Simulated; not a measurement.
`C=C[SiH](F)F` → `F[Si]F` + `C=C` at 400 K and 1 bar (silylene formation by 1,1-elimination).

Program: an electronic-structure code. Geometries: PBE0-D4/def2-TZVP. ΔE: electronic, gas phase. CCSD(T)/CBS is the MP2 limit (def2-TZVPP, def2-QZVPP) plus CCSD(T) − MP2 in def2-TZVPP, frozen cores. This one scheme is used for every species. Each species was taken in one conformer, which may not be the lowest.

| species | CCSD(T)/CBS energy (Eh) | H − E (kJ/mol) | S (J/(mol·K)) |
| --- | --- | --- | --- |
| `C=C[SiH](F)F` | -567.29655 | 180.1 | 356.4 |
| `F[Si]F` | -488.75686 | 28.3 | 270.5 |
| `C=C` | -78.48111 | 149.4 | 232.7 |

H − E and S are ideal-gas, rigid-rotor, harmonic terms from PBE0-D4/def2-TZVP, for one conformer and one mirror image of each species. 1 Eh = 2625.50 kJ/mol, R = 8.31446 J/(mol·K).

Task: By hand: ΔE, ΔH, ΔS and ΔG.

Result: ΔE = (-488.75686) + (-78.48111) − (-567.29655) = 0.05858 Eh = 153.8 kJ/mol. Δ(H − E) = 28.3 + 149.4 − 180.1 = -2.4, so ΔH = 151.4 kJ/mol. ΔS = 270.5 + 232.7 − 356.4 = 146.8 J/(mol·K). ΔG = 151.4 − 400 × (146.8)/1000 = 92.7 kJ/mol.

Task: By hand: the equilibrium constant, and the temperature at which ΔG would vanish if ΔH and ΔS stayed fixed.

Result: log₁₀ K = −ΔG/(RT ln 10) = -12.1. ΔG = 0 at ΔH/ΔS = 1031 K.

The number of gas molecules changes by +1, which sets the sign of ΔS. A doubt of 5 kJ/mol in ΔE shifts log₁₀ K by 0.7 here. Other conformers and mirror images would add mixing entropy, several J/(mol·K) or more a flexible species. These are equilibria of isolated gas molecules and say nothing of rates. Largest T1 diagnostic: 0.015 (customary marks: 0.02 for closed shells, 0.045 for open ones).

Wall times of runs on species here (3 to 9 atoms): PBE0-D4/def2-TZVPP single point (3 runs), 0.5 to 4.4 s each on 2 threads; PBE0-D4/def2-TZVP relaxation (3 runs), 2.9 to 66 s each on 2 threads; CCSD(T)/def2-QZVPP single point (2 runs), 7 to 9 s each on 2 threads, plus one NVIDIA H100 GPU for one of the runs; MP2/def2-QZVPP single point, 32 s on 2 threads. The processor was AMD EPYC 7R13 (where recorded). Some hosts and some GPUs were shared with other jobs. The program was a development build.
